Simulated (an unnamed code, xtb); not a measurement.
## Ranking isomers of C5H4BrN

6 gas-phase structures of C5H4BrN, from a drawn sample of its isomers (lower ones may exist). Each was relaxed with GFN2-xTB; where two conformers were screened, the lower at r2SCAN-D4/def2-SVP//GFN2-xTB is listed:

A. `N#C[C@@H]1C=C(Br)C1`, a singlet
B. `N#CC#CCCBr`, a singlet
C. `C=C1N=CC=C1Br`, a singlet
D. `N#C/C=C1/C[C@@H]1Br`, a singlet
E. `N#CC1=C[C@H](Br)C1`, a singlet
F. `C=C(C#N)/C=C\Br`, a singlet

Make a reasoned guess at their ranking by r2SCAN-D4/def2-SVP//GFN2-xTB single-point energy.

Calculated order at r2SCAN-D4/def2-SVP//GFN2-xTB: C (0.0), F (53.3), E (62.6), A (73.4), B (94.7), D (106.2) kJ/mol.

Energies above the lowest of each column, in kJ/mol; the last columns are at r2SCAN-D4/def2-SVP geometries and were run for some of them only (a dash: not run or not comparable):

| structure | GFN2-xTB | HF/STO-3G | r2SCAN-D4/def2-SVP//GFN2-xTB | r2SCAN-D4/def2-SVP | CCSD(T)/def2-SVP + ΔMP2/def2-TZVPP |
| --- | --- | --- | --- | --- | --- |
| C | 0.0 | 27.8 | 0.0 | 0.0 | 0.0 |
| F | 107.2 | 71.1 | 53.3 | 51.4 | 22.6 |
| E | 85.0 | 6.9 | 62.6 | 62.5 | 42.7 |
| A | 82.6 | 0.0 | 73.4 | 71.9 | – |
| B | 117.9 | 52.1 | 94.7 | – | – |
| D | 117.5 | 90.0 | 106.2 | – | – |

CCSD(T)/def2-SVP + ΔMP2/def2-TZVPP puts C lowest of those it was run on; HF/STO-3G picks A. Flexible structures stand in one conformer each, not always the lowest. Frequencies (GFN2-xTB) were run for C, E, F alone. ΔMP2 is the change of the MP2 energy from the smaller to the larger basis.

Over these structures GFN2-xTB departs from r2SCAN-D4/def2-SVP//GFN2-xTB by 13.1 kJ/mol on average once a common shift is removed. The r2SCAN-D4/def2-SVP//GFN2-xTB energy: about 2.6 s on a shared host (unnamed code, xtb 6.7.1).

Hardware for the timed runs behind this: 2 threads of Intel Xeon at 2.7 GHz. The machines were shared, and the unnamed code was a development build.
